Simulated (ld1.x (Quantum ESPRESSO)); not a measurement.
**PBE PAW dataset for Es, scalar-relativistic all-electron reference.**

Es, PAW, made with ld1.x (Quantum ESPRESSO) 7.5 (PBE, scalar-relativistic). Core [Xe] 4f14 5d10, reference 5f11 6s2 6p6 6d0 7s0 7p0 (charge +2). Waves: 6s (bound): rcut 1.75, rcutus 2.25 bohr; 7s (bound, empty): rcut 1.75, rcutus 2.25 bohr; 6p (bound): rcut 2.05, rcutus 2.35 bohr; 7p (bound, empty): rcut 2.05, rcutus 2.35 bohr; 6d (bound, empty): rcut 2.35, rcutus 2.90 bohr; 6d channel at -0.6 Ry: rcut 2.35, rcutus 2.90 bohr; 5f (bound): rcut 1.45, rcutus 1.60 bohr; 5f channel at -0.35 Ry: rcut 1.45, rcutus 1.60 bohr. Local part: all-electron potential smoothed inside 1.40 bohr (lloc = -1). Core correction: Bessel-smoothed model core inside 1.25 bohr. Augmentation charge: BESSEL, radius 1.40 bohr.

Poles of the logarithmic derivatives, all-electron (AE) and pseudo (PS). s: poles at -5.3, 0.5 (AE) and -5.3, 0.6 (PS) Ry. p: poles at -2.8, 2.2 (AE) and -2.8, 0.9, 3.6 (PS) Ry. d: poles at -0.3, 4.8 (AE) and -0.3, 3.3 (PS) Ry. f: poles at -1.4, 2.4 (AE) and -1.4, 2.4 (PS) Ry. Test radius 3.15 bohr.

- Ghost test: ghost state, extra bound levels that the all-electron valence spectrum of the same l lacks: s at -103.5 eV (p not tested); a true bound ghost makes a file unfit for plane-wave use (spherical-Bessel basis up to 400 Ry, 20 bohr box)
- Configuration tests: test run stopped at test 4 of 7 (negative rho)
- Lowest eigenvalue of the overlap operator: -0.06 (p channel); it is negative, so in a basis up to 400 Ry S is not positive definite and the file is unfit for use

Note: ghost state, extra bound levels that the all-electron valence spectrum of the same l lacks: s at -103.5 eV (p not tested). A true bound ghost makes a file unfit for plane-wave use. Its overlap operator is not positive definite in a basis up to 400 Ry (lowest eigenvalue p -0.06), so the file is unfit for use: the generalised eigenproblem breaks down once the basis is large enough, and its test numbers describe a broken file.

The calculation behind this took 3.6 s on one thread (processor not recorded).
